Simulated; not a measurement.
Cl2La, charge +1, quintet, geometry from GFN2-xTB of the parent state (such geometries of metal compounds can be far from the true shape) (the multiplicity is a formal guess) (core potentials on La); the program with B3LYP/def2-SV(P).

The input:
Input:
```yaml
crystal:
  periodic: [false, false, false]
  atoms:
    - {symbol: La, position_ang: [0.44085595, -0.03288820, 0.54719399]}
    - {symbol: Cl, position_ang: [0.61454882, 0.32765128, -1.99155080]}
    - {symbol: Cl, position_ang: [-2.09271289, -0.21737908, 0.15684153]}
basis:
  gaussian:
    orbitals: def2-SV_P_.json
hamiltonian:
  xc: b3lyp
total_charge: 1
magnetization: {spin_polarized: true, initial_magnetization: 4}
```
The basis file holds def2-SV(P) in the JSON format of the Basis Set Exchange.

Output, abridged:

```
Functional definition: B3LYP
630 factors; integrals over basis functions are off by at most 1.8e-4 eV
mean field evaluation 1: about -25883.5845 eV, gradient 1.4e1 eV
mean field evaluation 2: about -25884.2520 eV, gradient 9.6e0 eV
mean field evaluation 4: about -25884.7169 eV, gradient 2.3e-1 eV
mean field evaluation 8: about -25884.7528 eV, gradient 2.3e-2 eV
mean field evaluation 16: about -25884.7529 eV, gradient 3.8e-3 eV
mean field evaluation 32: about -25885.2485 eV, gradient 1.7e-2 eV
mean field evaluation 64: about -25884.7529 eV, gradient 2.9e-6 eV
mean field evaluation 96: about -25884.6545 eV, gradient 1.4e-1 eV
mean field evaluation 128: about -25885.1525 eV, gradient 2.7e0 eV
mean field evaluation 160: about -25885.1770 eV, gradient 2.3e-2 eV
mean field evaluation 192: about -25885.2443 eV, gradient 5.4e-2 eV
mean field evaluation 224: about -25885.0789 eV, gradient 7.7e-1 eV
mean field evaluation 256: about -25885.1690 eV, gradient 3.9e-1 eV
mean field evaluation 288: about -25885.1953 eV, gradient 1.1e0 eV
mean field -25885.24850722 eV, -951.2653369886 hartree, gradient 1.4e-6 eV, S^2 6.004238; 22 other end points of the search recorded, 0 dependent functions left out
reference -25885.24876105 eV, -951.2653463167 hartree; 24, 20 occupied and 37, 41 virtual orbitals, 630 factors
Total energy: -25885.24876105 eV, -951.2653463167 hartree
```
